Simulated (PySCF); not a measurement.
In(H)(Br)(Et) (C2H6BrIn), SMILES [CH2](C)[InH][Br].

Geometry: PBE0-D3(BJ)/def2-SVP. The structure was generated by enumeration; whether it is a known compound was not checked. The def2 effective core potentials stand for the cores of In; spin–orbit coupling is left out. One conformer was computed; it need not be the lowest.

Two levels are set side by side: PBE/def2-TZVP (PySCF) and B3LYP/def2-TZVP (PySCF). Same geometry, gas phase. Differences are taken from unrounded values.

```tsv
quantity	B3LYP
orbital gap (eV)	5.23
highest occupied level (eV)	-7.17
lowest empty level (eV)	-1.94
dipole moment (D)	3.58
mean polarisability (bohr³)	84.9
```

Problem. What does PBE give, and how far is it from B3LYP? (The exact figures need the calculation; the answer reports its results.)

Solution. 
```tsv
quantity	PBE	PBE minus B3LYP
orbital gap (eV)	3.86	-1.37
highest occupied level (eV)	-6.23	0.95
lowest empty level (eV)	-2.37	-0.43
dipole moment (D)	3.49	-0.09
mean polarisability (bohr³)	87.4	2.5
```

Without exact exchange PBE keeps part of each electron's self-repulsion, which lifts occupied levels and narrows the gap. PBE's more diffuse valence density responds more strongly to a field. Differences between two approximate levels are no errors against the true value.

Rough cost on one machine, each run with all the roots and properties that it gave: B3LYP against PBE within a factor of 2.
